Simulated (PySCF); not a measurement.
# Calculated properties of `[PH2][GeH2][CH]1CCC1`

C4H11GeP.
Z-matrix (Å and degrees, PBE0-D3(BJ)/def2-SVP geometry), rows numbered from 1:
```
P 
Ge  1  2.3294
C   2  1.9579  1  113.27
C   3  1.5516  2  116.04  1  -170.63
C   4  1.5436  3   89.88  2   117.64
C   5  1.5439  4   90.36  3     0.91
H   1  1.4293  2   93.42  3   -49.58
H   1  1.4299  2   93.27  3    43.86
H   2  1.5442  1  107.87  3   123.34
H   2  1.5456  1  107.35  3  -119.92
H   3  1.1007  2  107.74  1    60.78
H   4  1.1001  3  113.96  2  -125.12
H   4  1.1016  3  115.66  2     0.10
H   5  1.0997  4  114.42  3  -116.31
H   5  1.0997  4  114.68  3   118.39
H   6  1.1021  3  115.59  2    -0.55
H   6  1.1001  3  114.14  2   124.65
```

Some functional groups and rings: cyclobutane ring.

**PBE0-D3(BJ)/def2-SVP geometry optimisation, gas phase (PySCF)**

```yaml
Point_group: C1
Rotational_constants_A_B_C: 4.048, 1.018, 0.879 GHz
```

**CAM-B3LYP/def2-SVPD ground state, ΔSCF and vertical TDDFT (core frozen in the response) (PySCF)**

```yaml
Dipole_moment: 1.68 D
HOMO_energy: -8.34 eV
LUMO_energy: 0.97 eV
HOMO–LUMO_gap: 9.31 eV
Lowest_singlet_excitation: 6.46 eV (192 nm, f = 0.018)
Strongest_line_among_the_10_lowest_singlet_transitions: S3 at 6.66 eV (186 nm, f = 0.230)
Lowest_triplet_excitation_Tamm–Dancoff: 5.50 eV
Static_isotropic_polarisability: 105.6 au
Vertical_ionisation_energy: 9.04 eV
Electronic_spatial_extent_⟨r²⟩_about_the_centre_of_nuclear_charge: 1334 bohr²
```

KT2/pcSseg-1 ground state and GIAO shieldings, non-relativistic (PySCF):

```yaml
13C_chemical_shifts_computed_TMS_as_zero_by_class: 29.3 (C4/C6), 28.8 (C3), 22.7 (C5) ppm
1H_chemical_shifts_computed_TMS_as_zero_by_class: 4.14 (H9/H10), 2.59 (H12/H17), 2.27 (H14), 2.24 (H15), 2.24 (H11), 2.07 (H13/H16), 1.45 (H7/H8) ppm
Isotropic_shieldings_of_nuclei_other_than_C_and_H_by_class: 606 (P1), 1466 (Ge2) ppm
```

Monoisotopic mass from the formula: 163.9810 u.

The rotational constants make it an asymmetric top with κ = (2B − A − C)/(A − C) = -0.91, nearer the prolate limit (−1). The dipole matches unit charges of opposite sign 0.35 Å apart (1 e·Å = 4.8032 D). The 10 singlets span 6.46 to 7.99 eV, and their oscillator strengths add up to 0.58. The vertical singlet–triplet gap S1 − T1 is 0.96 eV (TDDFT singlet less Tamm–Dancoff triplet; S1: HOMO→LUMO, weight 0.63; T1: HOMO→LUMO, weight 0.45).

One conformer (not necessarily the lowest) at the PBE0-D3(BJ)/def2-SVP geometry, without solvent or vibrations. The calculation is non-relativistic and has no spin–orbit coupling, an omission that weighs most on germanium. Atoms bound to Ge lack the heavy atom's spin–orbit term in their shielding, so their NMR values are less reliable. NMR classes are plain means over equivalent atoms (diastereotopic ones count apart unless rotation or inversion swaps them), as if these changed places fast; in this geometry the members of some classes differ.

For the NMR shielding job (KT2/pcSseg-1), time: 37 s wall. Hardware: one thread, Arm Neoverse V1 (shared host).
